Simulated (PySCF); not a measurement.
A side-by-side comparison of computed properties.

First species: C5H6N2S.
SMILES: `c1nsc(C2CC2)n1`

Second species: C₄H₁₂O₂Si.
SMILES: `COC(C[SiH3])OC`

Levels: PBE0/def2-SVPD for dipole moment, HOMO energy, LUMO energy, HOMO–LUMO gap, static isotropic polarisability and electronic spatial extent ⟨r²⟩ about the centre of nuclear charge; TDDFT PBE0/def2-SVPD for lowest singlet excitation; TDA PBE0/def2-SVPD for lowest triplet excitation (Tamm–Dancoff); GFN2-xTB for rotational constant A and rotational constant C. Geometries: GFN2-xTB. All species are isolated and taken at one optimised geometry, non-relativistic unless stated. Electronic properties by PySCF.

The conformers computed, where there is a choice (atom-mapped SMILES and torsion angles):
- `[cH:1]1[n:2][s:3][c:4]([CH:5]2[CH2:6][CH2:7]2)[n:8]1`: S3–C4–C5–C6 -35°
- `[CH3:1][O:2][CH:3]([CH2:4][SiH3:5])[O:6][CH3:7]`: C1–O2–C3–C4 59°, O2–C3–C4–Si5 -164°, O2–C3–O6–C7 -65°

| property | column X | column Y |
| --- | --- | --- |
| dipole moment | 2.82 D | 1.02 D |
| HOMO energy | -7.47 eV | -7.74 eV |
| LUMO energy | -1.22 eV | 0.54 eV |
| HOMO–LUMO gap | 6.25 eV | 8.28 eV |
| lowest singlet excitation | 5.22 eV | 7.20 eV |
| lowest triplet excitation (Tamm–Dancoff) | 3.83 eV | 7.09 eV |
| static isotropic polarisability | 84.6 au | 86.1 au |
| electronic spatial extent ⟨r²⟩ about the centre of nuclear charge | 1044 bohr² | 1129 bohr² |
| rotational constant A | 4.354 GHz | 3.016 GHz |
| rotational constant C | 1.138 GHz | 1.130 GHz |

**Question.** Which column belongs to which species?

**Answer.** Column X is the first species and column Y the second. The first has 14 atoms and 66 electrons, the second 19 and 66.

**Question.** How does each property change from the first species to the second?

**Answer.** dipole moment -1.80 D; HOMO energy -0.27 eV; LUMO energy +1.76 eV; HOMO–LUMO gap +2.03 eV; lowest singlet excitation +1.98 eV; lowest triplet excitation (Tamm–Dancoff) +3.26 eV; static isotropic polarisability +1.5 au; electronic spatial extent ⟨r²⟩ about the centre of nuclear charge +85 bohr²; rotational constant A -1.338 GHz; rotational constant C -0.008 GHz.

On the first: In wavenumbers S1 is 42100 cm⁻¹ (1 eV = 8065.54 cm⁻¹). The dipole matches unit charges of opposite sign 0.59 Å apart (1 e·Å = 4.8032 D).

On the second: The polarisability is 12.76 Å³ as a volume (1 au = 0.148185 Å³), or 1.30 au for each of the 66 electrons. In wavenumbers S1 is 58100 cm⁻¹ (1 eV = 8065.54 cm⁻¹).

Timing: of two timed runs behind this (TDDFT PBE0/def2-SVPD; inputs of 14 to 19 atoms), the shorter took 36 s of wall time and the longer 51 s, on one thread of Arm Neoverse V1 or Arm Neoverse V2. The hosts were shared, so the times are rough.
